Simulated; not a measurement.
The numbers below are computed, except where a source is named.
Np27+, 66 electrons, occupied as [Kr] 4d10 4f14 5s2 5p4 (the NIST ground configuration).

Level of theory: scalar-relativistic Kohn-Sham, PBE, spin-polarised, spherical densities, finite nucleus; open shells are filled with parallel spins first (spin-orbit coupling, left out, can overturn this in heavy ions); Fermi nuclear charge, rms radius 5.7436 fm (a radial shooting solver on a logarithmic mesh with Libxc functionals).

Energy parts (Ry):
| part | energy |
|---|---|
| total | -56899.2838 |
| kinetic | 67228.0519 |
| electron-nucleus | -140750.5632 |
| Hartree | 17529.2486 |
| exchange-correlation | -906.0211 |

Orbitals (lengths in bohr, moments of r in powers of bohr):
| orbital | occ. | eigenvalue (Ry) | <r^4> | <r^2> |
|---|---|---|---|---|
| 1s up | 1 | -8801.715 | 1.850e-07 | 0.0002540 |
| 1s down | 1 | -8801.666 | 1.850e-07 | 0.0002540 |
| 2s up | 1 | -1695.903 | 0.00002518 | 0.003788 |
| 2s down | 1 | -1695.877 | 0.00002518 | 0.003787 |
| 2p up | 3 | -1413.872 | 0.00002313 | 0.003403 |
| 2p down | 3 | -1413.832 | 0.00002313 | 0.003403 |
| 3s up | 1 | -468.3163 | 0.0008841 | 0.02421 |
| 3s down | 1 | -468.2854 | 0.0008841 | 0.02421 |
| 3p up | 3 | -390.1298 | 0.001060 | 0.02604 |
| 3p down | 3 | -390.0956 | 0.001060 | 0.02604 |
| 3d up | 5 | -323.3637 | 0.0008173 | 0.02168 |
| 3d down | 5 | -323.3303 | 0.0008173 | 0.02168 |
| 4s up | 1 | -157.3237 | 0.01738 | 0.1105 |
| 4s down | 1 | -157.2691 | 0.01736 | 0.1104 |
| 4p up | 3 | -131.5804 | 0.02390 | 0.1285 |
| 4p down | 3 | -131.5216 | 0.02383 | 0.1284 |
| 4d up | 5 | -106.0790 | 0.02905 | 0.1383 |
| 4d down | 5 | -106.0117 | 0.02892 | 0.1381 |
| 4f up | 7 | -79.31090 | 0.03001 | 0.1324 |
| 4f down | 7 | -79.23868 | 0.02974 | 0.1320 |
| 5s up | 1 | -70.56476 | 0.2371 | 0.4181 |
| 5s down | 1 | -70.23353 | 0.2367 | 0.4174 |
| 5p up | 3 | -61.46987 | 0.3353 | 0.4961 |
| 5p down | 1 | -61.11956 | 0.3361 | 0.4963 |

The highest occupied level is 5p down at -831.57 eV. The electron density at the nucleus is 7.468e+06 e/bohr^3 (large components only). The density falls to 0.001 e/bohr^3 at r = 1.48 bohr. The spin density at the nucleus is -56.40 e/bohr^3 (1s -25.35, 2s 8.12, 3s 9.85, 4s 3.74, 5s -52.76). Spin moment in Bohr magnetons: 2. Summed over all electrons, <r^2> = 7.495 bohr^2, which gives a Langevin (diamagnetic) susceptibility term of -5.94 x 10^-6 cm^3/mol.

Run time: the run behind this needed 0.22 s of wall time on one thread (processor not recorded).
